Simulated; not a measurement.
fac-MnBr3(THF)3 (C₁₂H₂₄Br₃MnO₃). Total charge 0; triplet. Geometry r2SCAN-D4/def2-SVP.

Cartesian coordinates in Å:
```
Mn 0.881 0.462 1.197
Br 2.696 -0.884 1.982
O -0.616 1.571 0.288
C -0.561 1.779 -1.147
C -1.594 2.857 -1.411
C -1.404 3.752 -0.187
C -1.212 2.745 0.933
H -0.759 0.815 -1.637
H 0.456 2.118 -1.408
H -1.418 3.372 -2.368
H -2.610 2.428 -1.431
H -0.489 4.358 -0.300
H -2.250 4.429 0.003
H -0.530 3.078 1.725
H -2.161 2.413 1.386
Br 2.191 2.495 1.082
O -0.491 -1.177 1.022
C -1.897 -0.913 0.780
C -2.606 -2.199 1.165
C -1.769 -2.653 2.358
C -0.356 -2.341 1.899
H -2.014 -0.627 -0.276
H -2.205 -0.073 1.425
H -3.666 -2.028 1.407
H -2.554 -2.937 0.345
H -2.010 -2.045 3.246
H -1.899 -3.715 2.614
H 0.335 -2.077 2.709
H 0.084 -3.155 1.297
Br -0.111 0.797 3.368
O 1.512 -0.165 -0.772
C 1.207 -1.510 -1.221
C 2.107 -1.730 -2.422
C 3.371 -0.996 -1.982
C 2.809 0.246 -1.312
H 0.130 -1.561 -1.437
H 1.449 -2.210 -0.403
H 2.264 -2.799 -2.631
H 1.676 -1.263 -3.325
H 3.920 -1.599 -1.240
H 4.054 -0.750 -2.808
H 3.420 0.625 -0.484
H 2.619 1.066 -2.026
```

The 6-31G sets use Cartesian d functions. Single mean-field runs in def2-TZVP are fitted with def2-universal-jkfit. At HF/6-31G, HF/def2-TZVP, revPBE-D4/def2-TZVP, PBE0-D4/def2-TZVP the charge 0 triplet is spin-contaminated (final ⟨S²⟩ up to 2.72, 2.00 for a pure state). At LDA (SPW92)/def2-TZVP the gap within one spin of the charge 0 triplet nearly closes, so an electron or hole may be smeared out by delocalisation error. The name describes the quintet; other states may take another shape. At PBE0-D4/def2-TZVP a quintet of charge 0 lies 1.19 eV below the triplet, each at its own geometry.

Q: Estimate the α-spin orbital energies around the gap (eV) with HF/6-31G, HF/def2-TZVP, LDA (SPW92)/def2-TZVP, revPBE-D4/def2-TZVP, PBE0-D4/def2-TZVP.

A: 
```json
{"orbital": "HOMO−13", "HF/6-31G": "-13.58", "HF/def2-TZVP": "-13.49", "LDA (SPW92)/def2-TZVP": "-7.56", "revPBE-D4/def2-TZVP": "-7.34", "PBE0-D4/def2-TZVP": "-9.76"}
{"orbital": "HOMO−12", "HF/6-31G": "-13.55", "HF/def2-TZVP": "-13.46", "LDA (SPW92)/def2-TZVP": "-7.46", "revPBE-D4/def2-TZVP": "-7.28", "PBE0-D4/def2-TZVP": "-9.34"}
{"orbital": "HOMO−11", "HF/6-31G": "-12.90", "HF/def2-TZVP": "-12.76", "LDA (SPW92)/def2-TZVP": "-7.30", "revPBE-D4/def2-TZVP": "-7.12", "PBE0-D4/def2-TZVP": "-8.83"}
{"orbital": "HOMO−10", "HF/6-31G": "-12.79", "HF/def2-TZVP": "-12.62", "LDA (SPW92)/def2-TZVP": "-7.16", "revPBE-D4/def2-TZVP": "-6.95", "PBE0-D4/def2-TZVP": "-8.60"}
{"orbital": "HOMO−9", "HF/6-31G": "-12.69", "HF/def2-TZVP": "-12.53", "LDA (SPW92)/def2-TZVP": "-7.02", "revPBE-D4/def2-TZVP": "-6.85", "PBE0-D4/def2-TZVP": "-8.42"}
{"orbital": "HOMO−8", "HF/6-31G": "-11.61", "HF/def2-TZVP": "-11.64", "LDA (SPW92)/def2-TZVP": "-6.68", "revPBE-D4/def2-TZVP": "-6.49", "PBE0-D4/def2-TZVP": "-8.22"}
{"orbital": "HOMO−7", "HF/6-31G": "-11.07", "HF/def2-TZVP": "-11.13", "LDA (SPW92)/def2-TZVP": "-6.60", "revPBE-D4/def2-TZVP": "-6.43", "PBE0-D4/def2-TZVP": "-8.18"}
{"orbital": "HOMO−6", "HF/6-31G": "-10.82", "HF/def2-TZVP": "-10.89", "LDA (SPW92)/def2-TZVP": "-6.40", "revPBE-D4/def2-TZVP": "-6.19", "PBE0-D4/def2-TZVP": "-7.91"}
{"orbital": "HOMO−5", "HF/6-31G": "-10.01", "HF/def2-TZVP": "-10.07", "LDA (SPW92)/def2-TZVP": "-5.84", "revPBE-D4/def2-TZVP": "-5.53", "PBE0-D4/def2-TZVP": "-7.06"}
{"orbital": "HOMO−4", "HF/6-31G": "-9.86", "HF/def2-TZVP": "-9.91", "LDA (SPW92)/def2-TZVP": "-5.64", "revPBE-D4/def2-TZVP": "-5.39", "PBE0-D4/def2-TZVP": "-6.96"}
{"orbital": "HOMO−3", "HF/6-31G": "-9.78", "HF/def2-TZVP": "-9.87", "LDA (SPW92)/def2-TZVP": "-5.60", "revPBE-D4/def2-TZVP": "-5.34", "PBE0-D4/def2-TZVP": "-6.80"}
{"orbital": "HOMO−2", "HF/6-31G": "-9.22", "HF/def2-TZVP": "-9.28", "LDA (SPW92)/def2-TZVP": "-5.29", "revPBE-D4/def2-TZVP": "-5.18", "PBE0-D4/def2-TZVP": "-6.69"}
{"orbital": "HOMO−1", "HF/6-31G": "-9.18", "HF/def2-TZVP": "-9.22", "LDA (SPW92)/def2-TZVP": "-5.23", "revPBE-D4/def2-TZVP": "-5.16", "PBE0-D4/def2-TZVP": "-6.61"}
{"orbital": "HOMO", "HF/6-31G": "-9.15", "HF/def2-TZVP": "-9.20", "LDA (SPW92)/def2-TZVP": "-4.50", "revPBE-D4/def2-TZVP": "-4.52", "PBE0-D4/def2-TZVP": "-6.59"}
{"orbital": "LUMO", "HF/6-31G": "1.36", "HF/def2-TZVP": "1.92", "LDA (SPW92)/def2-TZVP": "-3.78", "revPBE-D4/def2-TZVP": "-3.29", "PBE0-D4/def2-TZVP": "-2.57"}
{"orbital": "LUMO+1", "HF/6-31G": "2.60", "HF/def2-TZVP": "2.79", "LDA (SPW92)/def2-TZVP": "-3.35", "revPBE-D4/def2-TZVP": "-3.10", "PBE0-D4/def2-TZVP": "-2.46"}
{"orbital": "LUMO+2", "HF/6-31G": "4.23", "HF/def2-TZVP": "2.99", "LDA (SPW92)/def2-TZVP": "-0.74", "revPBE-D4/def2-TZVP": "-0.38", "PBE0-D4/def2-TZVP": "0.26"}
{"orbital": "LUMO+3", "HF/6-31G": "4.79", "HF/def2-TZVP": "3.46", "LDA (SPW92)/def2-TZVP": "-0.02", "revPBE-D4/def2-TZVP": "0.27", "PBE0-D4/def2-TZVP": "0.95"}
{"orbital": "LUMO+4", "HF/6-31G": "4.81", "HF/def2-TZVP": "3.49", "LDA (SPW92)/def2-TZVP": "0.00", "revPBE-D4/def2-TZVP": "0.29", "PBE0-D4/def2-TZVP": "0.98"}
{"orbital": "LUMO+5", "HF/6-31G": "4.93", "HF/def2-TZVP": "3.99", "LDA (SPW92)/def2-TZVP": "0.30", "revPBE-D4/def2-TZVP": "0.68", "PBE0-D4/def2-TZVP": "1.37"}
{"orbital": "β HOMO", "HF/6-31G": "-9.14", "HF/def2-TZVP": "-9.13", "LDA (SPW92)/def2-TZVP": "-3.51", "revPBE-D4/def2-TZVP": "-3.63", "PBE0-D4/def2-TZVP": "-6.11"}
{"orbital": "β LUMO", "HF/6-31G": "4.15", "HF/def2-TZVP": "2.79", "LDA (SPW92)/def2-TZVP": "-3.55", "revPBE-D4/def2-TZVP": "-3.08", "PBE0-D4/def2-TZVP": "-1.74"}
```

Cost: 5 timed runs behind this (inputs of 43 atoms) took 9 to 16 s of wall time each (median 12 s), on one NVIDIA H100 GPU, with 2 threads of AMD EPYC 7R13. Of these: revPBE-D4/def2-TZVP single point, 11 s; PBE0-D4/def2-TZVP single point, 15 s. Launch command: `dft run in.yaml --threads 2 --pin off --events-out ev --progress --plain --max-ram 22528MiB --backend cuda --devices 0, --max-vram 18GiB`. This isn't a like-for-like benchmark. The hosts and some GPUs were shared, so the times are rough. The program was a development build.
